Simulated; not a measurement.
Correlation energies from several functionals, in hartree. Species: H 1s1; Fr4+ [Hg] 6p3; Be+ [He] 2s1; Mn [Ar] 3d5 4s2. Method: non-relativistic Kohn-Sham, exchange-only LDA, spin-polarised, spherical densities, point nucleus; computed with a radial shooting solver on a logarithmic mesh with Libxc functionals. Every spin shell is full or empty, so the densities are truly spherical. Functionals are evaluated on that one density, not self-consistently.

\begin{tabular}{lrrrr}
functional & H & Fr4+ & Be+ & Mn \\ \hline
PW92 & -0.021565 & -8.8820 & -0.17198 & -2.0491 \\
VWN5 & -0.021526 & -8.9180 & -0.17281 & -2.0591 \\
Wigner & 0 & -4.4530 & -0.10837 & -1.2105 \\
PBEsol & -0.0075997 & -5.8424 & -0.068421 & -1.2018 \\
OP (B88) & 0 & -4.4843 & -0.068301 & -1.0345 \\
TPSS & 0 & -5.2173 & -0.051781 & -1.0431 \\
SCAN & 0 & -5.2520 & -0.050163 & -1.0566 \\
r2SCAN & 0 & -5.2708 & -0.050229 & -1.0647 \\
\end{tabular}

Run times: 4 timed runs behind this took 0.09 to 0.43 s of wall time each, on one thread (processor not recorded).
